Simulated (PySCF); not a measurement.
PySCF input (BP86/def2-TZVPD):

```python
from pyscf import gto, scf, dft

mol = gto.M(
    atom='''
    P    -0.00000000    0.00000000    0.00000000
    H     0.00762312   -0.00624782    1.47869591
    H    -0.00762312    0.00624782   -1.47869591
    H     1.42511328    0.00614516   -0.00732092
    H    -0.71785160    1.23111699    0.00890249
    H    -0.70726169   -1.23726215   -0.00158157
    ''',
    basis='def2-tzvpd',
    charge=0,
    spin=0,
    verbose=4,
)

mf = dft.RKS(mol, xc='bp86').density_fit(auxbasis='def2-universal-jkfit')
mf.grids.level = 3
mf.conv_tol = 1e-9
mf.max_cycle = 100
mf.max_memory = 1500
mf.kernel()
if not mf.converged:
    mf = mf.newton()
    mf.kernel(mf.make_rdm1())
mf.analyze()
```

End of the output:

```
Extra cycle  E= -344.309389932769  delta_E= -2.5e-12  |g|= 3.61e-07  |ddm|= 8.77e-07
converged SCF energy = -344.309389932769
**** SCF Summaries ****
Total Energy =                        -344.309389932769363
Nuclear Repulsion Energy =              29.813029186754175
One-electron Energy =                 -533.594168936219830
Two-electron Energy =                  159.471749816696303
Two-electron Coulomb Energy =          184.610748961331495
DFT Exchange-Correlation Energy =      -25.138999144635200
HOMO-LUMO gap [eV] =                     4.248066855479239
**** MO energy ****
MO #1   energy= -76.3952158796265  occ= 2
MO #2   energy= -6.34842074305165  occ= 2
MO #3   energy= -4.56523247904159  occ= 2
MO #4   energy= -4.56523246027457  occ= 2
MO #5   energy= -4.56105933322982  occ= 2
MO #6   energy= -0.626479015520259 occ= 2
MO #7   energy= -0.387499217193847 occ= 2
MO #8   energy= -0.387499147944884 occ= 2
MO #9   energy= -0.368707557058514 occ= 2
MO #10  energy= -0.189498971164264 occ= 2
MO #11  energy= -0.0333853923720273 occ= 0
MO #12  energy= -0.00814633981818726 occ= 0
MO #13  energy= -0.0081447408441071 occ= 0
MO #14  energy= 0.0639901242495909 occ= 0
MO #15  energy= 0.0672498621498123 occ= 0
MO #16  energy= 0.0672507899705823 occ= 0
MO #17  energy= 0.0800778352185367 occ= 0
MO #18  energy= 0.080078000790595  occ= 0
MO #19  energy= 0.135139966163181  occ= 0
MO #20  energy= 0.139382328996386  occ= 0
MO #21  energy= 0.179910052616321  occ= 0
MO #22  energy= 0.18105529188164   occ= 0
MO #23  energy= 0.181056465085735  occ= 0
MO #24  energy= 0.218668696129266  occ= 0
MO #25  energy= 0.218671976686593  occ= 0
MO #26  energy= 0.224718261345911  occ= 0
MO #27  energy= 0.228685209389716  occ= 0
MO #28  energy= 0.250608183803175  occ= 0
MO #29  energy= 0.250616531589212  occ= 0
MO #30  energy= 0.277865581773442  occ= 0
MO #31  energy= 0.328011287610852  occ= 0
MO #32  energy= 0.328015904476077  occ= 0
MO #33  energy= 0.346115414544819  occ= 0
MO #34  energy= 0.37553249786855   occ= 0
MO #35  energy= 0.375544434095075  occ= 0
MO #36  energy= 0.380384123457198  occ= 0
MO #37  energy= 0.380386318925654  occ= 0
MO #38  energy= 0.411112775935991  occ= 0
MO #39  energy= 0.411116367288886  occ= 0
MO #40  energy= 0.462803618493513  occ= 0
MO #41  energy= 0.477136832167925  occ= 0
MO #42  energy= 0.492276126417014  occ= 0
MO #43  energy= 0.548728953614945  occ= 0
MO #44  energy= 0.54873539072178   occ= 0
MO #45  energy= 0.630060257737069  occ= 0
MO #46  energy= 0.630062147087228  occ= 0
MO #47  energy= 0.638212948705716  occ= 0
MO #48  energy= 0.729691143149925  occ= 0
MO #49  energy= 0.889502124036051  occ= 0
MO #50  energy= 1.08156251496377   occ= 0
MO #51  energy= 1.17809598699807   occ= 0
MO #52  energy= 1.17809664342669   occ= 0
MO #53  energy= 1.20617547423101   occ= 0
MO #54  energy= 1.20617623033128   occ= 0
MO #55  energy= 1.25631764407788   occ= 0
MO #56  energy= 1.25631794224767   occ= 0
MO #57  energy= 1.31923795042842   occ= 0
MO #58  energy= 1.3325606748441    occ= 0
MO #59  energy= 1.35428091913953   occ= 0
MO #60  energy= 1.35428112368268   occ= 0
MO #61  energy= 1.59756373538616   occ= 0
MO #62  energy= 1.61751376639269   occ= 0
MO #63  energy= 1.6175138193547    occ= 0
MO #64  energy= 1.68999899251874   occ= 0
MO #65  energy= 1.69000076761463   occ= 0
MO #66  energy= 1.73611261346023   occ= 0
MO #67  energy= 1.81082351755905   occ= 0
MO #68  energy= 1.81082410201399   occ= 0
MO #69  energy= 1.8986120626777    occ= 0
MO #70  energy= 2.05996326533984   occ= 0
MO #71  energy= 2.05996581147935   occ= 0
MO #72  energy= 2.19377194103786   occ= 0
MO #73  energy= 2.23981301675446   occ= 0
MO #74  energy= 2.23981785112704   occ= 0
MO #75  energy= 2.29664433200258   occ= 0
MO #76  energy= 2.48048258857964   occ= 0
MO #77  energy= 2.48048284919096   occ= 0
MO #78  energy= 2.57214873406484   occ= 0
MO #79  energy= 2.80633958870847   occ= 0
MO #80  energy= 2.89657857498069   occ= 0
MO #81  energy= 2.89658015884533   occ= 0
MO #82  energy= 2.95452065717945   occ= 0
MO #83  energy= 2.99770680188823   occ= 0
MO #84  energy= 3.37673595688601   occ= 0
MO #85  energy= 7.27473600591973   occ= 0
MO #86  energy= 7.27473604617622   occ= 0
MO #87  energy= 7.29280127090786   occ= 0
MO #88  energy= 14.5391149896097   occ= 0
 ** Mulliken pop on meta-lowdin orthogonal AOs  **
 ** Mulliken pop  **
pop of  0 P 1s            1.99996
pop of  0 P 2s            1.99674
pop of  0 P 3s            1.27947
pop of  0 P 4s            0.00454
pop of  0 P 5s            0.00049
pop of  0 P 6s            0.00011
pop of  0 P 2px           1.99978
pop of  0 P 2py           1.99978
pop of  0 P 2pz           1.99981
pop of  0 P 3px           1.01054
pop of  0 P 3py           1.01054
pop of  0 P 3pz           1.14350
pop of  0 P 4px           0.00823
pop of  0 P 4py           0.00823
pop of  0 P 4pz           0.00426
pop of  0 P 5px           0.00048
pop of  0 P 5py           0.00048
pop of  0 P 5pz           0.00007
pop of  0 P 6px           0.00005
pop of  0 P 6py           0.00005
pop of  0 P 6pz           0.00010
pop of  0 P 3dxy          0.00658
pop of  0 P 3dyz          0.00000
pop of  0 P 3dz^2         0.03750
pop of  0 P 3dxz          0.00000
pop of  0 P 3dx2-y2       0.00658
pop of  0 P 4dxy          0.00154
pop of  0 P 4dyz          0.00000
pop of  0 P 4dz^2         0.00484
pop of  0 P 4dxz          0.00000
pop of  0 P 4dx2-y2       0.00154
pop of  0 P 5dxy          0.00000
pop of  0 P 5dyz          0.00000
pop of  0 P 5dz^2         0.01028
pop of  0 P 5dxz          0.00000
pop of  0 P 5dx2-y2       0.00000
pop of  0 P 4f-3          0.00000
pop of  0 P 4f-2          0.00000
pop of  0 P 4f-1          0.00010
pop of  0 P 4f+0          0.00096
pop of  0 P 4f+1          0.00010
pop of  0 P 4f+2          0.00000
pop of  0 P 4f+3          0.00330
pop of  1 H 1s            1.17154
pop of  1 H 2s            0.00497
pop of  1 H 3s            0.00543
pop of  1 H 2px           0.00008
pop of  1 H 2py           0.00008
pop of  1 H 2pz           0.00193
pop of  1 H 3px           0.00086
pop of  1 H 3py           0.00086
pop of  1 H 3pz           0.00424
pop of  2 H 1s            1.17154
pop of  2 H 2s            0.00497
pop of  2 H 3s            0.00543
pop of  2 H 2px           0.00008
pop of  2 H 2py           0.00008
pop of  2 H 2pz           0.00193
pop of  2 H 3px           0.00086
pop of  2 H 3py           0.00086
pop of  2 H 3pz           0.00424
pop of  3 H 1s            1.01141
pop of  3 H 2s            0.00632
pop of  3 H 3s            0.00187
pop of  3 H 2px           0.00323
pop of  3 H 2py           0.00063
pop of  3 H 2pz           0.00004
pop of  3 H 3px           0.00109
pop of  3 H 3py           0.00118
pop of  3 H 3pz           0.00073
pop of  4 H 1s            1.01141
pop of  4 H 2s            0.00632
pop of  4 H 3s            0.00187
pop of  4 H 2px           0.00129
pop of  4 H 2py           0.00257
pop of  4 H 2pz           0.00004
pop of  4 H 3px           0.00116
pop of  4 H 3py           0.00111
pop of  4 H 3pz           0.00073
pop of  5 H 1s            1.01141
pop of  5 H 2s            0.00632
pop of  5 H 3s            0.00187
pop of  5 H 2px           0.00127
pop of  5 H 2py           0.00259
pop of  5 H 2pz           0.00004
pop of  5 H 3px           0.00116
pop of  5 H 3py           0.00111
pop of  5 H 3pz           0.00073
 ** Mulliken atomic charges  **
charge of    0P =      0.45948
charge of    1H =     -0.19000
charge of    2H =     -0.19000
charge of    3H =     -0.02649
charge of    4H =     -0.02650
charge of    5H =     -0.02650
Dipole moment(X, Y, Z, Debye): -0.00000,  0.00000,  0.00000
```
